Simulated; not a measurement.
A structure relaxed at PBE-D4/def2-SVP, charge 0, singlet:

```xyz
25

C     1.076   -0.430   -1.786
C    -1.093    0.413    1.779
F     0.337   -3.190   -0.119
F    -1.792   -2.512    0.800
F     0.216   -2.337    2.140
F    -1.443    2.834   -0.232
F     0.737    2.861   -1.270
F     0.552    2.915    1.138
F    -1.869   -1.535   -2.077
F    -1.604    0.808   -2.619
F    -3.094    0.138   -0.838
F     2.215    0.397    2.298
F     3.009    1.019    0.102
F     2.817   -1.317    0.708
Fe    0.001    0.001    0.000
P    -0.294   -1.942    0.670
P    -0.031    2.074   -0.099
P    -1.591   -0.141   -1.325
P     1.934    0.026    0.761
H     0.481   -0.993   -2.532
H     1.956   -1.075   -1.599
H     1.421    0.506   -2.261
H    -0.402    0.594    2.622
H    -1.780   -0.407    2.067
H    -1.755    1.295    1.672
```

Q: Give its formula, name or SMILES and point group.

A: trans-FeMe2(PF3)4 (C2H6F12FeP4). Point group C2 (tolerance 0.1 Å).

Q: Summarise the bond lengths by kind (pairs closer than 1.2 times the sum of covalent radii, bridged metal pairs left out).

A: 12 × F–P 1.61 Å; 4 × Fe–P 2.08 Å; 2 × C–Fe 2.13 Å; 6 × C–H 1.11 Å. The metal has 6 neighbours: C 2.13 Å, C 2.13 Å, P 2.08 Å, P 2.08 Å, P 2.08 Å, P 2.08 Å.

Another isomer (singlet) lies 0.24 eV lower at PBE0-D4/def2-TZVP; other spin states weren't run for this one.

Time and hardware: the PBE-D4/def2-SVP relaxation behind this (25 atoms in its input) took 55 s on one NVIDIA H100 GPU, with 2 threads of AMD EPYC 7R13. Command: `dft run in.yaml --threads 2 --pin off --events-out ev --progress --plain --max-ram 22528MiB --backend cuda --devices 0, --max-vram 18GiB`. The host and GPU were shared, so the time is rough. The program was a development build.
